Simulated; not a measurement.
Saddle point of C2H6BFO, closed shell (C₂H₆BFO ([CH3][O][B]([CH3])[F]) → C₂H₅BO ([CH3][B]1[CH2][O]1) + HF; bonds formed: B1–C4, F2–H5; bonds broken: B1–F2, C4–H5), PBE0-D4/def2-TZVP structure:

| atom | x (Å) | y (Å) | z (Å) |
| --- | --- | --- | --- |
| B1 | 0.1045 | -0.2108 | -0.2423 |
| F2 | -1.2683 | 0.2965 | -1.2376 |
| O3 | 1.2960 | 0.0625 | -0.8139 |
| C4 | 0.7316 | 1.2871 | -0.2381 |
| H5 | -0.7118 | 1.0448 | -0.6391 |
| C6 | -0.4206 | -1.3220 | 0.7004 |
| H7 | 0.6774 | 2.0780 | -0.9873 |
| H8 | 1.2175 | 1.6082 | 0.6798 |
| H9 | -1.3726 | -1.0662 | 1.1657 |
| H10 | 0.3112 | -1.5338 | 1.4835 |
| H11 | -0.5649 | -2.2443 | 0.1293 |

Energies are electronic, without zero-point energy. Barriers and step energies count from the start structure reached by relaxing down the imaginary mode; all methods use the PBE0-D4 structures, on which another method's saddle can fall below an end. Computed with an electronic-structure code (basis: def2-TZVPP, with def2-QZVPP for the basis limit); correlated methods freeze the cores. B3LYP uses VWN-RPA correlation. Extrapolation: Hartree–Fock as exp(−7.88 √X), correlation as X^−2.97.

```
      method  barrier (eV)  step energy (eV)
       SPW92         3.264             2.905
      PBE-D4         3.393             2.722
     BLYP-D4         3.683             2.838
   r2SCAN-D4         3.649             2.930
      B97M-V         3.840             2.976
     PBE0-D4         3.679             2.897
    B3LYP-D4             ?             2.984
  r2SCAN0-D4             ?             3.035
    BHLYP-D4         4.243             3.213
CAM-B3LYP-D4         3.958             3.082
     wB97X-V         3.828             2.979
     wB97M-V         3.781             2.955
      B2PLYP         3.914             2.984
    PBE-QIDH             ?             2.999
  RPA on PBE         3.825             2.909
          HF         4.825             3.424
         MP2         3.793             2.905
        CCSD         4.057             3.036
     CCSD(T)         3.896             2.961
```

Q: Fill in the withheld barriers. (An estimate is asked for; the value comes from the calculation.)

A: By the calculation: PBE-QIDH 3.854; B3LYP-D4 3.895; r2SCAN0-D4 3.838 eV. Each is the energy of the saddle less that of the start structure, by the same method.

For comparison, the barrier by CCSD(T) at an estimated basis limit (MP2 extrapolated from triple and quadruple zeta, plus CCSD(T) − MP2 in triple zeta) is 3.907 eV.

T1 diagnostic: at most 0.014.

Labels in which every atom is bracketed show which atoms are joined, not bond orders.

For scale, one of the runs: CCSD(T)/def2-TZVPP, 239 basis functions, launched by `dft run in.yaml --threads 4 --pin off --events-out ev --progress --plain --max-ram 9574MiB`. The run took 2.2 min on 4 CPU threads of an Arm Neoverse V1 (shared host), with 5 GiB of host memory at its peak.
